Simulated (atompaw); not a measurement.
# americium: PAW (atompaw) pseudisation with PBEsol, scalar-relativistic reference atom.

```
Element                 : Am
Generator               : atompaw 4.2.0.5
Type                    : PAW
Functional              : PBEsol
Relativity              : scalar-relativistic
Frozen core             : [Xe] 4f14 5d10
Valence charge          : 17
Reference configuration : 5f7 6s2 6p6 6d0 7s2 7p0
Partial waves           : 6s (bound): rc 2.45 bohr; 7s (bound): rc 3.00 bohr; 6p (bound): rc 2.65 bohr; 7p (bound, empty): rc 3.00 bohr; 6d (bound, empty): rc 3.00 bohr; 6d channel at 1.3 Ry: rc 3.00 bohr; 5f (bound): rc 1.25 bohr; 5f channel at 2.6 Ry: rc 1.25 bohr
Local potential         : bessel scheme, radius 2.65 bohr
Core correction         : smooth core density matched at 2.25 bohr
Augmentation charge     : gaussian compensation charge, radius 2.50 bohr; PAW radius 3.00 bohr; waves and projectors: custom polynom vanderbiltortho
```

- Cutoffs needed: 120 Ry and 200 Ry (the cutoffs (Ry, on a coarse ladder) from which the occupation-weighted sum of valence levels, in a spherical-Bessel basis at the reference potential, stays within 10 and 1 mRy of its value at 400 Ry)
- Ghost test: no extra level below or beside the all-electron valence levels (s, p, d, f tested) (spherical-Bessel basis up to 400 Ry, 20 bohr box)
- Lowest eigenvalue of the overlap operator: 0.59 (s channel)
- Overlap eigenvalues printed by atompaw (projector basis): 0.181, 0.483, 1.01, 1.42, 5.57, 19, 44.1, 296
- Share of each valence orbital outside the PAW sphere: 6s 0 %, 7s 77 %, 6p 4 %, 7p 96 %, 6d 57 %, 5f 4 %

Cost: the atompaw run behind this needed 25 s of wall time on one thread (processor not recorded).
